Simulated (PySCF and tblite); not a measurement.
# C₇H₈FN, numbered as in [NH2:1][CH2:2][c:3]1[cH:4][cH:5][cH:6][c:7]([F:8])[cH:9]1: conformational analysis

Geometries PBE0-D3(BJ)/def2-SVP; weights from PBE0-D3(BJ)/def2-SVPD (IEF-PCM, chloroform) energies and GFN2-xTB thermal corrections, with symmetry numbers and mirror pairs. Conformers within 3 kcal/mol (GFN2-xTB free energy) were kept, 8 at most. GIAO shieldings: wB97X-D/pcSseg-1 (IEF-PCM, chloroform). Couplings: B3LYP/pcSseg-1 with pcJ-1 on H, F (gas phase; spin-dipole term only for pairs with B, N, F, Si or P). Couplings are for ¹⁹F, ¹H. Shifts are against TMS (¹H), TMS (¹³C), CFCl3 (¹⁹F), NH3 (¹⁵N) at the same level. Codes: tblite and PySCF.

Torsions listed: H1–N1–C2–C3, N1–C2–C3–C4. Of a mirror pair one member is shown.

| conformer | shape | symmetry | E(GFN2) kcal/mol | E(DFT) kcal/mol | G(298.15 K) kcal/mol | weight % | dipole D |
| --- | --- | --- | --- | --- | --- | --- | --- |
| 1 | -171°, -156° | C1 (pair) | 1.14 | 0.00 | 0.00 | 43.9 | 3.53 |
| 2 | -69°, -28° | C1 (pair) | 1.11 | 0.23 | 0.25 | 28.6 | 2.49 |
| 3 | -58°, -88° | C1 (pair) | 0.00 | 0.11 | 0.28 | 27.5 | 1.63 |

Weights (%) against temperature:

| T (K) | 1 | 2 | 3 | S(mix) cal/mol/K |
| --- | --- | --- | --- | --- |
| 180 | 51.5 | 25.6 | 22.9 | 3.42 |
| 230 | 47.3 | 27.3 | 25.5 | 3.48 |
| 298.15 | 43.9 | 28.6 | 27.5 | 3.51 |
| 330 | 42.8 | 29.1 | 28.1 | 3.52 |
| 400 | 41.1 | 29.8 | 29.1 | 3.53 |

Averaged shifts at 298.15 K. ¹H: 7.61 (H5, 1H), 7.57 (H9, 1H), 7.51 (H4, 1H), 7.19 (H6, 1H), 3.87 (H2, 2H) ppm. ¹³C: 172.7 (C7), 156.1 (C3), 138.0 (C5), 129.5 (C4), 120.6 (C9), 120.3 (C6), 49.2 (C2) ppm. ¹⁹F: -113.2 (F8) ppm. ¹⁵N: 36.8 (N1) ppm.

Averaged couplings (Hz): ⁴J(H5,F8) 5.2, ³J(H6,F8) 8.6, ³J(F8,H9) 10.3, ²J(H1,H1) -10.3, ³J(H1,H2) 7.8, ²J(H2,H2) -16.7, ⁴J(H2,H4) -0.9, ⁶J(H2,H6) -0.9, ⁴J(H2,H9) -1.0, ³J(H4,H5) 8.5, ⁴J(H4,H6) 0.6, ⁴J(H4,H9) 1.1, ³J(H5,H6) 9.1, ⁴J(H6,H9) 2.4. Computed couplings to fluorine can be off by tens of per cent at such levels.

Coordinates of conformer 1 (Å):

```xyz
17

N    -2.662    0.381    0.288
C    -1.743   -0.721    0.110
C    -0.377   -0.427    0.684
C     0.756   -1.094    0.203
C     2.009   -0.852    0.762
C     2.156    0.065    1.802
C     1.023    0.725    2.263
F     1.149    1.611    3.252
C    -0.235    0.494    1.724
H    -3.607    0.111    0.027
H    -2.399    1.167   -0.303
H    -1.610   -1.053   -0.941
H    -2.156   -1.595    0.646
H     0.655   -1.806   -0.620
H     2.887   -1.377    0.380
H     3.126    0.279    2.253
H    -1.110    1.027    2.101
```

Coordinates of conformer 2 (Å):

```xyz
17

N    -2.536    0.633    0.624
C    -1.792    0.003   -0.444
C    -0.310   -0.041   -0.158
C     0.292    0.927    0.652
C     1.667    0.898    0.880
C     2.465   -0.091    0.307
C     1.852   -1.048   -0.493
F     2.596   -2.010   -1.043
C     0.484   -1.040   -0.730
H    -2.526    0.051    1.459
H    -3.509    0.763    0.361
H    -1.944    0.602   -1.360
H    -2.125   -1.025   -0.702
H    -0.341    1.693    1.102
H     2.129    1.658    1.515
H     3.542   -0.138    0.473
H     0.051   -1.822   -1.358
```

H on N, O and S are left out: they exchange, and hydrogen bonds move them by several ppm. Unscaled ¹⁹F and ¹⁵N shifts at such levels can be off by tens of ppm; differences between conformers or isomers are more reliable. Shifts are unscaled: against experiment ¹³C can be off by 15 ppm or more and ¹H by 0.8 ppm.

Search and properties took 5.6 min on 1 thread of Arm Neoverse V1 (shared host) (rough), launched as `OMP_NUM_THREADS=1 python ens_run.py task.json out`.


¹⁵N shifts are against a computed isolated NH3 molecule, about 20 ppm from the liquid.